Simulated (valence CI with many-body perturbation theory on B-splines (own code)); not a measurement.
**Ds104+ in three bases**

Calculated by configuration interaction combined with many-body perturbation theory (CI+MBPT): four valence electrons over a frozen Dirac-Fock core [He], a basis of 9 s, 9 p, 8 d, 6 f, 3 g, 1 h functions for each j, with the one-electron correlation potential Σ1, the two-electron term Σ2, the three-electron term Σ3, Breit, model QED; selected CI, second order for the rest, scaled by the run's own slope (own B-spline code, finite nucleus).

The last digits are not significant, and no measured levels were compared; by estimate large intervals hold to a few tenths of a per cent, small ones and those within an open d or f shell to about a per cent.

The reference run has the lowest level (2s^2 2p1/2^2) J=0 and an ionisation energy of 49821.7 eV. Its largest variational space holds 20000 state functions.

Levels are named by their leading jj configuration (3d3/2^4 stands for four electrons in 3d with j = 3/2), which in mixed levels can hold well under half, so a name can repeat and another be missing. Letters in brackets count levels of one name in rising energy.

Changed runs:
A. basis 6 s, 6 p, 5 d, 3 f, 1 g
B. basis 5 s, 5 p, 4 d, 2 f

Excitation energies of the reference run in Ry, and shifts in cm⁻¹:

```
                     Level  Reference      A      B
    (2s^2 2p1/2 2p3/2) J=1      745.0  +1517  +1556
    (2s^2 2p1/2 2p3/2) J=2      745.7  +1873  +2232
    (2s 2p1/2^2 2p3/2) J=2      785.5  +1332   +664
    (2s 2p1/2^2 2p3/2) J=1      797.3  +1298   +826
        (2s^2 2p3/2^2) J=2     1499.5  +2492  +2484
        (2s^2 2p3/2^2) J=0     1508.1  +2234  +2299
(2s 2p1/2 2p3/2^2) J=2 [a]     1529.1  +2055  +1218
    (2s 2p1/2 2p3/2^2) J=3     1531.9  +3136  +2805
    (2s 2p1/2 2p3/2^2) J=0     1543.1  +1614   +933
(2s 2p1/2 2p3/2^2) J=2 [b]     1545.5  +2776  +2629
(2s 2p1/2 2p3/2^2) J=1 [a]     1545.8  +2691  +2252
(2s 2p1/2 2p3/2^2) J=1 [b]     1546.1  +2626  +2144
    Ionisation energy (eV)    49821.7  +0.24   +0.2
```

Cost: 3 timed runs behind this needed 7.6 to 27 s of wall time each, on one thread of Arm Neoverse N1. The hosts were shared with other jobs, which can slow a run.
